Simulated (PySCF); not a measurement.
The vertical singlet excitations below were computed for one of the candidates. The calculation used PySCF 2.14.0, density-fitted response routines, TDDFT PBE0/def2-SVPD, vertical, gas phase, core orbitals frozen in the response. Geometries: GFN2-xTB, one conformer each.

```json
{"state": "S1", "E (eV)": "4.19", "f": "0.0004"}
{"state": "S2", "E (eV)": "5.26", "f": "0.557"}
{"state": "S3", "E (eV)": "5.71", "f": "0.0025"}
{"state": "S4", "E (eV)": "6.51", "f": "0.0018"}
{"state": "S5", "E (eV)": "6.97", "f": "0.0046"}
{"state": "S6", "E (eV)": "7.01", "f": "0.156"}
```

Triplets computed (Tamm–Dancoff): 2.70, 3.85 eV.

Orbital energies (eV): HOMO-3 -9.52, HOMO-2 -9.46, HOMO-1 -7.30, HOMO -6.69, LUMO -1.33, LUMO+1 0.53, LUMO+2 1.04.

Question: Which candidate is it? All have the formula C7H10.
A. `C=C=C=CCCC`
B. `C=C(C)[C@@H]1[C@@H]2C[C@@H]21`
C. `C[C@@H]1[C@H]2C[C@@H]3[C@H]2[C@H]13`
D. `CCC1=CC=CC1`

Answer: A. Its S1, at 4.19 eV, is the lowest among the candidates; the nearest of the others has S1 at 4.93 eV. S1 is HOMO-1→LUMO (99%). Löwdin shares by element: HOMO carbon 83% or more (atoms not listed hold the other 17%); LUMO carbon 82% or more (atoms not listed hold the other 18%). At the same level the other candidates give, for their lowest levels:
- `CCC1=CC=CC1`: 4.93 eV (f 0.131); 5.82 eV (f 0.003); 6.44 eV (f 0.021); 6.61 eV (f 0.004); 6.71 eV (f 0.005); T1 2.99 eV; HOMO -6.05, LUMO -0.40 eV
- `C[C@@H]1[C@H]2C[C@@H]3[C@H]2[C@H]13`: 6.98 eV (f 0.005); 7.28 eV (f 0.002); 7.37 eV (f 0.007); 7.49 eV (f 0.008); 7.60 eV (f 0.012); T1 6.89 eV; HOMO -7.12, LUMO 0.97 eV
- `C=C(C)[C@@H]1[C@@H]2C[C@@H]21`: 6.29 eV (f 0.007); 6.90 eV (f 0.082); 6.96 eV (f 0.096); 7.02 eV (f 0.037); 7.40 eV (f 0.033); T1 4.36 eV; HOMO -7.09, LUMO 0.41 eV

Conformer computed: `[CH2:1]=[C:2]=[C:3]=[CH:4][CH2:5][CH2:6][CH3:7]`: C3–C4–C5–C6 -114°, C4–C5–C6–C7 -176°.

Without π bonds the low states may be Rydberg-like; a valence basis with one diffuse set may place them up to an eV too high.

Cost: 4 timed runs behind this (TDDFT PBE0/def2-SVPD; inputs of 17 atoms) needed 22 s to 1.9 min of wall time each, on one thread of various Arm Neoverse and Intel Xeon processors (where recorded). Some hosts were shared, so the times are rough.
